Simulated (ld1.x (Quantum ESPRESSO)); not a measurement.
Transferability test, PAW potential for Sr

Sr (Z = 38), PAW, made with ld1.x (Quantum ESPRESSO) 7.5 (PBE, fully relativistic). Core [Ar] 3d10, reference 4s2 4p6 4d0 5s1 5p1. Waves: 4s (bound): rcut 2.20, rcutus 2.65 bohr; 5s (bound): rcut 2.20, rcutus 2.65 bohr; 4p (bound): rcut 2.10, rcutus 2.45 bohr; 5p (bound): rcut 2.10, rcutus 2.45 bohr; 4d (bound, empty): rcut 2.45, rcutus 2.85 bohr; 4d channel at 0.8 Ry: rcut 2.45, rcutus 2.85 bohr. Local part: all-electron potential smoothed inside 2.80 bohr (lloc = -1). Core correction: Bessel-smoothed model core inside 2.20 bohr. Augmentation charge: PSQ, inside the norm-conserving radii.

Open shells are filled in proportion to 2j + 1 (rel_dist='average').

Energies are relative to the spin-unpolarised reference configuration 4s2 4p6 4d0 5s1 5p1; without spin polarisation the order of configurations can differ from experiment.

| valence configuration | charge | ΔE all-electron (eV) | error AE − PS (meV) |
| --- | --- | --- | --- |
| 4s2 4p6 4d0 5s2 5p0 | 0 | -2.298 | +1.0 |
| 4s2 4p6 4d0 5s1 5p0 | +1 | 3.587 | +0.1 |
| 4s2 4p6 4d0 5s0 5p0 | +2 | 14.593 | -0.1 |
| 4s2 4p6 4d0.5 5s1.5 5p0 | 0 | -1.152 | +0.9 |
| 4s2 4p6 4d1 5s1 5p0 | 0 | 0.027 | +0.7 |
| 4s2 4p6 4d1 5s0 5p0 | +1 | 5.352 | 0.0 |
| 4s2 4p5 4d0 5s2 5p0 | +1 | 26.026 | +42 |

Levels in the configuration 4s2 4p6 4d1 5s1 5p0:

```json
{"level": "4s j=1/2", "all-electron (eV)": "-39.907", "pseudo (eV)": "-39.913"}
{"level": "4p j=1/2", "all-electron (eV)": "-22.706", "pseudo (eV)": "-22.710"}
{"level": "4p j=3/2", "all-electron (eV)": "-21.560", "pseudo (eV)": "-21.564"}
{"level": "4d j=3/2", "all-electron (eV)": "-0.934", "pseudo (eV)": "-0.934"}
{"level": "4d j=5/2", "all-electron (eV)": "-0.897", "pseudo (eV)": "-0.897"}
{"level": "5s j=1/2", "all-electron (eV)": "-3.290", "pseudo (eV)": "-3.291"}
```

The ghost test of this file was not conclusive.

Cost: the run behind this took 3.1 s of wall time on one thread (processor not recorded).
